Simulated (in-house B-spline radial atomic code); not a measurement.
Values are calculated unless marked as measured or tabulated.
What the choice of pseudopotential does to G0W0 on PBE0: Rn

All numbers come from an all-electron radial atomic-structure program (B-spline basis), non-relativistic (model numbers for so heavy an element), configuration [Xe] 4f14 5d10 6s2 6p6, open shells at high spin. Semilocal Troullier-Martins pseudo-atoms, one channel per l, are made with PBE or LDA for several valence sets and radii, with or without a model core, and set against the all-electron atom. One channel fits only the lowest state of its l, so a second state of that l is approximate. All electrons give 6p: PBE0 -9.028 eV, G0W0 -11.891 eV. Potentials are made in the ion's own configuration unless the neutral atom is named, and a smooth local potential serves every l without a channel. Potentials that miss their own reference levels by more than 6 millihartree, or need radii over 3.5 bohr, are left out. Columns give pseudo minus all-electron, in eV; a dash marks a level in the core or of low weight.

```
 valence  made with          radii (bohr)  model core (bohr)  6p PBE0  6p G0W0
   6s 6p        PBE         s 1.88 p 2.12               none    +0.05    -0.23
   6s 6p        PBE         s 2.16 p 2.44               none    +0.05    -0.06
   6s 6p        PBE         s 2.44 p 2.75               none    +0.05    +0.03
   6s 6p        PBE         s 1.88 p 2.12               1.57    +0.04    -0.18
   6s 6p        PBE         s 2.16 p 2.44               1.57    +0.04    -0.03
   6s 6p        PBE         s 2.44 p 2.75               1.57    +0.03    +0.04
5d 6s 6p        PBE  s 1.50 p 1.70 d 0.74               none    -0.09    -0.34
5d 6s 6p        PBE  s 1.69 p 1.91 d 0.84               none    -0.08    -0.37
5d 6s 6p        LDA  s 1.84 p 2.12 d 0.93               none    -0.10    -0.41
5d 6s 6p        PBE  s 2.44 p 2.75 d 1.21               none    -0.08    -0.42
5d 6s 6p        PBE  s 1.50 p 1.70 d 0.74               0.80    -0.12    -0.38
5d 6s 6p        PBE  s 1.88 p 2.12 d 0.93               0.80    -0.10    -0.40
5d 6s 6p        LDA  s 2.12 p 2.44 d 1.07               0.80    -0.09    -0.41
5d 6s 6p        LDA  s 2.39 p 2.75 d 1.21               0.80    -0.10    -0.44
```

Task: How does the G0W0 shift of 6p, which all sets hold, depend on the valence set?

Result: Mean size: 6s 6p: 0.09 eV; 5d 6s 6p: 0.40 eV. A larger valence set can do worse when it takes only part of a shell, whose exchange with the frozen rest is then left to the functional. The means mix radii and the functional used in making the potentials.

Run times: 14 timed runs behind this needed 41 to 55 s of wall time each (median 48 s), on one thread of Arm Neoverse N1. The hosts were shared with other jobs, which can slow a run.
